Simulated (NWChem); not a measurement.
Species: BH₄OCl; SMILES of its parts BCl.O

```xyz
7

B      0.8406    -0.4118     0.0000
H      1.4242    -0.6213    -1.0391
H      1.4242    -0.6213     1.0391
Cl    -0.1193     1.1624     0.0000
O     -0.3404    -1.5657     0.0000
H     -0.9036    -1.3916    -0.7711
H     -0.9036    -1.3916     0.7711
```
Atoms are numbered in this order, from 1.

Computed with NWChem. Pople sets run with spherical d functions. Geometry: optimised at PBE0/def2-SVP. B3LYP is NWChem's, with the RPA form of VWN correlation. Vzz is the largest principal value of the second derivative of the potential at the nucleus (NWChem prints the opposite sign); η is the asymmetry. Non-relativistic.

Order these runs by computing time, cheapest first, and give rough ratios: B3LYP/cc-pVTZ; Hartree-Fock/6-31G*; Hartree-Fock/def2-TZVP.

Hartree-Fock/6-31G* (1), Hartree-Fock/def2-TZVP (8), B3LYP/cc-pVTZ (30). Ratios are rough, from one shared machine; the cheapest took about 3 core-seconds (a rough figure). What differs between the cheapest and the dearest: Vzz B1 (a.u.) 0.322 → -0.334; Vzz Cl4 (a.u.) 1.807 → 1.955; η Cl4 0.22 → 0.28.
